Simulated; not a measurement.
CH₅FOSi₂, SMILES `O=C[SiH2][SiH2]F`. The species carries charge 0 and has multiplicity 1. The geometry is a stationary point of PBE0-D4/def2-TZVP. It is one conformer, not always the lowest.

```xyz
10

O     0.436   -1.822   -1.182
C     1.283   -1.201   -0.588
Si    0.801    0.373    0.417
Si   -1.516    0.555    0.091
F    -2.061    1.845    0.880
H     2.342   -1.548   -0.627
H     1.574    1.531   -0.111
H     1.192    0.167    1.840
H    -2.219   -0.636    0.627
H    -1.833    0.736   -1.347
```

**Question.** What is the dipole moment at ωB97M-V/def2-TZVPP? (Best estimate.)

**Answer.** The calculation gave: 1.88 D, with components (1.79, 0.23, 0.50) D in this frame, pointing from negative to positive charge.

**Question.** And with PBE, r2SCAN, B3LYP? (Best estimate.)

**Answer.** The calculation gave: PBE 1.70 D, r2SCAN 1.79 D, B3LYP 1.86 D.

**Question.** Give the Mulliken charges with ωB97M-V, r2SCAN, PBE in def2-TZVPP. (Estimate.)

**Answer.** The calculation gave: 
```tsv
atom	ωB97M-V	r2SCAN	PBE
O1	-0.26	-0.28	-0.21
C2	0.06	0.14	0.08
Si3	0.08	0.16	0.10
Si4	0.42	0.52	0.45
F5	-0.32	-0.33	-0.28
H6	0.09	0.03	0.06
H7	0.00	-0.05	-0.04
H8	0.00	-0.05	-0.04
H9	-0.03	-0.07	-0.06
H10	-0.03	-0.07	-0.06
```

B3LYP here is the variant with VWN-RPA as its local correlation; programs differ in this.

Computed with an electronic-structure code.

Wall times of runs on this molecule (10 atoms): PBE0-D4/def2-TZVPP single point, 2.8 s; wB97M-V/def2-TZVPP single point, 11 s; PBE0-D4/def2-TZVP relaxation, 33 s. They ran on 4 threads of Arm Neoverse V1. The hosts were shared, so the times are rough. The program was a development build.
